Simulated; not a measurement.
Values are calculated unless marked as measured or tabulated.
Pb III, configuration [Xe] 4f14 5d10 6p2 (not the ground configuration). Code: a radial shooting solver on a logarithmic mesh with Libxc functionals. Model: non-relativistic Kohn-Sham, OLYP, spin-polarised, spherical densities, point nucleus; open shells are filled with parallel spins first (spin-orbit coupling, left out, can overturn this in heavy ions); relativity is left out, which matters for an element this heavy.

Normalised radial functions P(r) = r R(r), r in bohr:

| r | 5d down |
|---|---|
| 0.001304 | 0.0000 |
| 0.002074 | 0.0000 |
| 0.003273 | 0.0002 |
| 0.005164 | 0.0006 |
| 0.008147 | 0.0023 |
| 0.01285 | 0.0080 |
| 0.02028 | 0.0258 |
| 0.03225 | 0.0755 |
| 0.05089 | 0.1804 |
| 0.08029 | 0.3187 |
| 0.1267 | 0.3080 |
| 0.1999 | -0.0884 |
| 0.3179 | -0.5122 |
| 0.5015 | -0.0877 |
| 0.7913 | 0.8004 |
| 1.248 | 0.9553 |
| 1.97 | 0.4538 |
| 3.133 | 0.0925 |
| 4.943 | 0.0058 |
| 7.798 | 0.0001 |

5d down: eigenvalue -42.994 eV, 2 radial nodes at r = 0.185, 0.525 bohr, <r> = 1.25 bohr, 90 % of the charge inside 1.87 bohr.

The calculation behind this took 0.22 s of wall time on one thread (processor not recorded).
